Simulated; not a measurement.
Exchange energies: the exact (Fock) value of the Kohn-Sham orbitals and density-functional approximations, in hartree. Species: Rf4+ [Rn] 5f14; Cr+ [Ar] 3d5; Si3+ [Ne] 3s1; Pb75+ [He] 2s2 2p3. Calculated with a radial shooting solver on a logarithmic mesh with Libxc functionals: non-relativistic Kohn-Sham, r2SCAN, spin-polarised, spherical densities, point nucleus; meta-GGA in the generalised Kohn-Sham scheme. Every spin shell is full or empty, so the densities are truly spherical. Functionals are evaluated on that one density, not self-consistently.

functional,Rf4+,Cr+,Si3+,Pb75+
exact,-527.206,-47.5992,-19.4991,-102.961
LDA,-509.44,-44.471,-17.849,-93.233
B88,-527.51,-47.694,-19.495,-102.64
RPBE,-526.00,-47.639,-19.509,-102.80
PW86,-524.75,-47.818,-19.602,-103.01
OPTX,-538.86,-47.875,-19.498,-102.98
WC,-524.30,-47.076,-19.160,-100.62
AM05,-510.27,-44.805,-18.078,-94.849
B86b,-527.11,-47.716,-19.510,-102.61
EV93,-524.25,-47.938,-19.793,-104.77
TPSS,-524.67,-47.718,-19.550,-102.97
MS2,-523.65,-47.589,-19.531,-102.84
Tao-Mo,-522.89,-47.481,-19.487,-102.63
TASK,-518.66,-46.308,-18.958,-100.37

Run times: 4 timed runs behind this took 0.11 to 0.46 s of wall time each, on one thread (processor not recorded).
